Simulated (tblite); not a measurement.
Problem. Give a GFN2-xTB geometry of InChI=1S/C9H11P/c1-10-7-6-8-4-2-3-5-9(8)10/h2-5H,6-7H2,1H3.

Solution. 
```xyz
21
C9H11P angstrom
C     -2.2731   -1.1453    0.6105
P     -1.6026   -0.5730   -1.0273
C     -1.6828    1.2745   -0.7559
C     -0.5426    1.6901    0.1788
C      0.5495    0.6714    0.0406
C      1.8570    0.8387    0.4594
C      2.7694   -0.1912    0.2909
C      2.3809   -1.3859   -0.2922
C      1.0726   -1.5624   -0.7120
C      0.1608   -0.5353   -0.5399
H     -1.8157   -0.6115    1.4411
H     -3.3510   -0.9934    0.6204
H     -2.0714   -2.2101    0.7126
H     -1.5513    1.7415   -1.7360
H     -2.6649    1.5655   -0.3807
H     -0.1808    2.6916   -0.0622
H     -0.8831    1.7104    1.2189
H      2.1652    1.7701    0.9134
H      3.7915   -0.0583    0.6140
H      3.1012   -2.1799   -0.4247
H      0.7620   -2.4906   -1.1701
```

Orientation and origin are arbitrary. Atoms count from 1 in this order. Of the pairs four or more bonds apart, C4···H11 is among the closest relative to their van der Waals radii: 2.92 Å, 101 % of the sum of Bondi's values. P2 (phosphine phosphorus) is pyramidal (angles 99.3°, 96.8° and 89.0°, sum 285.1°, 0.97 Å off the plane of its three neighbours). The 6-membered ring C5–C6–C7–C8–C9–C10 has internal angles of 119.3° to 120.7°; it is planar, 0.00 Å rms from its mean plane, widest ring torsion 1°. The 8 C–C bonds span 1.383 Å (C5–C6, aromatic) to 1.532 Å (C3–C4, drawn single), a spread of 0.149 Å.

Bonds between heavy atoms (Å): C1–P2 1.860, P2–C3 1.869, C3–C4 1.532, C4–C5 1.500, C5–C6 1.383, C6–C7 1.386, C7–C8 1.385, C8–C9 1.385, C9–C10 1.384, P2–C10 1.830, C5–C10 1.394.

Structure optimised with GFN2-xTB, isolated species.

Point group: C1 (no symmetry element, even within 0.4 Å). Its GFN2-xTB frequencies are all real (lowest 100 cm⁻¹). The numbers are those of one conformer (C1–P2–C3–C4 75°, P2–C3–C4–C5 25°, C3–C4–C5–C6 164°, C1–P2–C10–C9 93°).

The numbers are calculated, not measured.
